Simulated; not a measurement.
Job for the program: U-CCSD(T)/cc-pV(D+d)Z on AlH5O2 (SMILES O.[OH][AlH2]), a point of a bond scan (R = 3.643 Å). Files ending in .json are basis or fitting sets from the Basis Set Exchange.

Input:
```yaml
crystal:
  periodic: [false, false, false]
  atoms:
    - {symbol: Al, position_ang: [0.63692755, -0.33807425, -0.21650134]}
    - {symbol: H, position_ang: [1.88961875, -3.27321368, 1.54045334]}
    - {symbol: H, position_ang: [1.63708861, 0.67314437, -0.92459902]}
    - {symbol: O, position_ang: [-0.97879255, -0.43238693, -0.86834801]}
    - {symbol: H, position_ang: [-1.40640006, -1.25386387, -1.10928588]}
    - {symbol: O, position_ang: [-0.12701361, 0.91550239, 1.16270811]}
    - {symbol: H, position_ang: [-1.04335860, 0.90073738, 0.82909523]}
    - {symbol: H, position_ang: [0.19748522, 1.82424557, 1.11703438]}
basis:
  gaussian:
    orbitals: cc-pV_D+d_Z.json
correlation: {method: ccsd_t, electrons: outside_noble_gas}
scf: {omitted_lower_state_checks: [cluster_reference]}
magnetization: {spin_polarized: true, initial_magnetization: 0}
```

The head of its log:

```
WARN dft: RAYON_NUM_THREADS=1 ignored (pool sized by the plan → 1); use --threads N
Functional definition: HF
these checks for a lower state are left out or cut short: cluster_reference
integrals: 0.09 GiB planned
719 factors; integrals over basis functions are off by at most 1.3e-3 eV
mean field: 0.24 GiB planned
mean field evaluation 1: about -10729.2657 eV, gradient 2.9e1 eV
mean field evaluation 2: about -10729.2987 eV, gradient 2.9e1 eV
mean field evaluation 4: about -10733.5958 eV, gradient 2.2e0 eV
mean field evaluation 8: about -10733.6394 eV, gradient 2.1e-1 eV
mean field evaluation 16: about -10735.1722 eV, gradient 2.2e0 eV
mean field evaluation 32: about -10735.4216 eV, gradient 2.0e-3 eV
mean field -10735.42162894 eV, -394.5194681334 hartree, gradient 1.6e-6 eV, S^2 0.944749; 5 other end points of the search recorded, 0 dependent functions left out
7 core orbitals not correlated
reference -10735.42162894 eV, -394.5194681334 hartree; 10, 10 occupied and 59, 59 virtual orbitals, 719 factors
```

Predict the final total energy.

-395.0044 hartree (reference determinant -394.5195, T1 diagnostic 0.026). Its determinant has ⟨S²⟩ = 0.94, a mixture of spin states.
